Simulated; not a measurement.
Match the barriers

Saddle point of CH5BCl2O, singlet (BHCl₂O ([OH][B]([Cl])[Cl]) + CH₄ → CH₃BCl₂ ([CH3][B]([Cl])[Cl]) + H₂O (still joined by a long B–O bond); bonds formed: B1–C6, O2–H5; bonds broken: H5–C6; bonds weakened to dative contacts: B1–O2), PBE0-D4/def2-TZVP structure:

B1  (-0.512, 0.162, -0.532)
O2  (0.709, 0.894, -1.093)
Cl3  (-0.838, -1.343, -1.496)
Cl4  (-1.907, 1.258, -0.268)
H5  (0.820, 0.284, 0.005)
C6  (0.159, -0.299, 1.047)
H7  (1.048, 0.421, -1.862)
H8  (1.008, -0.988, 1.137)
H9  (-0.718, -0.899, 1.287)
H10  (0.230, 0.510, 1.775)
(Å)

Basis: def2-TZVPP, with def2-QZVPP for the basis limit; cores frozen in the correlated methods. Extrapolation: Hartree–Fock as exp(−7.88 √X), correlation as X^−2.97. Four methods, as single points on the PBE0-D4 structures, gave these electronic barriers from the start structure: 2.179, 2.335, 2.540, 3.422 eV.

(1) The methods were, in alphabetical order, CCSD(T), HF, PBE-D4, r2SCAN-D4. Which gave which? (Judge from chemistry; the calculation decides.)

T1 diagnostic: at most 0.011.

Results:

(1) The calculation gives: PBE-D4 2.179; r2SCAN-D4 2.335; CCSD(T) 2.540; HF 3.422 eV. For comparison, CCSD(T) at an estimated basis limit (MP2 extrapolated from triple and quadruple zeta, plus CCSD(T) − MP2 in triple zeta) gives 2.502 eV.

Labels in which every atom is bracketed show which atoms are joined, not bond orders.

For scale, one of the runs: CCSD(T)/def2-TZVPP, 247 basis functions, launched by `dft run in.yaml --threads 4 --pin off --events-out ev --progress --plain --max-ram 9574MiB`. The run took 3.2 min on 4 CPU threads of an Intel Xeon (shared host), with 5.1 GiB of host memory at its peak.
